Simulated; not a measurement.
Cr(OAc)3 (C₆H₉CrO₆), 22 atoms. Hardware: 2 threads of AMD EPYC 7R13 on a shared host and a share (18 GiB) of an NVIDIA H100 80GB HBM3.

Correlated methods freeze 17 core orbitals; core or outer-core shells of Cr are correlated, in sets that lack core-valence functions. Single mean-field runs in def2-TZVP are fitted with def2-universal-jkfit.

**Question.** How many basis functions does each of these runs have, and roughly what does it cost? PBE-D4/def2-TZVP, charge 0 quartet, energy and forces, from earlier orbitals; HF/def2-TZVP, charge 1 triplet at the geometry of the charge 0 quartet, energy, from earlier orbitals; PBE0-D4/def2-SVP, charge 0 doublet, energy with a search over starts; RPA@PBE/def2-TZVP, charge 0 doublet, energy, from earlier orbitals; PBE-D4/def2-SVP, charge 0 doublet, relaxation, 3 steps; PBE0-D4/def2-SVP, charge 0 quartet, energy, from earlier orbitals; PBE0-D4/def2-TZVP, charge 1 triplet at the geometry of the charge 0 quartet, energy; MP2/def2-TZVP, charge 0 doublet, energy, from earlier orbitals; PBE-D4/def2-SVP, charge 0 quartet, energy, from earlier orbitals; PBE-QIDH/def2-TZVP, charge 0 doublet, energy, from earlier orbitals; HF/def2-TZVP, charge 0 quartet, energy, from earlier orbitals; HF/STO-3G, charge 0 doublet, energy.

**Answer.** Other jobs shared the machine, so times can vary by a factor of up to 3. A dash marks memory too small to be measured apart from the calling script's.

| run | functions | fitting or Cholesky vectors | wall time | peak host memory (GiB) |
| --- | --- | --- | --- | --- |
| HF/STO-3G, charge 0 doublet, energy | 87 | 1272 | 1.7 s | – |
| HF/def2-TZVP, charge 1 triplet at the geometry of the charge 0 quartet, energy, from earlier orbitals | 471 | 1338 | 2.8 s | 1 |
| HF/def2-TZVP, charge 0 quartet, energy, from earlier orbitals | 471 | 1338 | 3.5 s | 0.96 |
| PBE-D4/def2-SVP, charge 0 quartet, energy, from earlier orbitals | 244 | 2725 | 3.7 s | 0.97 |
| PBE0-D4/def2-SVP, charge 0 quartet, energy, from earlier orbitals | 244 | 2476 | 4.1 s | 0.94 |
| PBE-D4/def2-TZVP, charge 0 quartet, energy and forces, from earlier orbitals | 471 | 1338 | 4.5 s | 1.1 |
| MP2/def2-TZVP, charge 0 doublet, energy, from earlier orbitals | 471 | 3310 | 5.5 s | 1.1 |
| PBE0-D4/def2-TZVP, charge 1 triplet at the geometry of the charge 0 quartet, energy | 471 | 1338 | 7.5 s | 1.1 |
| PBE-QIDH/def2-TZVP, charge 0 doublet, energy, from earlier orbitals | 471 | 1338 | 8.6 s | 2 |
| RPA@PBE/def2-TZVP, charge 0 doublet, energy, from earlier orbitals | 471 | 3310 | 9.5 s | 2.7 |
| PBE-D4/def2-SVP, charge 0 doublet, relaxation, 3 steps | 244 | 2725 | 12 s | 0.93 |
| PBE0-D4/def2-SVP, charge 0 doublet, energy with a search over starts | 244 | 2476 | 14 s | 0.97 |
